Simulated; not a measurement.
Charge is removed step by step from the 2s down level of neutral meitnerium, starting from [He] 2s(up 1, down 1) 2p6 3s2 3p6 3d10 4s2 4p6 4d10 4f14 5s2 5p6 5d10 5f14 6s2 6p6 6d7 7s2. Calculated with a radial shooting solver on a logarithmic mesh with Libxc functionals: non-relativistic Kohn-Sham, TPSS, spin-polarised, spherical densities, point nucleus; open shells are filled with parallel spins first (spin-orbit coupling, left out, can overturn this in heavy ions); meta-GGA in the generalised Kohn-Sham scheme; relativity is left out, which matters for an element this heavy.

\begin{tabular}{lrrr}
removed (e) & E - E(0) (eV) & eigenvalue (eV) & E minus straight line (eV) \\ \hline
0 & 0.000 & -25656 & 0.000 \\
0.125 & 3209.0 & -25689 & -14.498 \\
0.25 & 6422.2 & -25722 & -24.854 \\
0.375 & 9639.5 & -25755 & -31.067 \\
0.5 & 12860.9 & -25788 & -33.138 \\
0.625 & 16086.5 & -25821 & -31.067 \\
0.75 & 19316.3 & -25854 & -24.853 \\
0.875 & 22550 & -25888 & -14.498 \\
1 & 25788 & -25921 & 0.000 \\
\end{tabular}

Removing the whole electron costs 25788 eV by Delta-SCF, against 25656 eV from minus the eigenvalue at the starting occupation. Slater's transition state (half an electron removed) gives 25788 eV. Integrating minus the eigenvalue over the occupation (Janak's theorem) gives 25788 eV. The mean slope of the eigenvalue, de/dn, is 265 eV per electron.

Cost: 9 timed runs behind this took 0.2 to 0.28 s of wall time each (median 0.22 s), on one thread (processor not recorded).
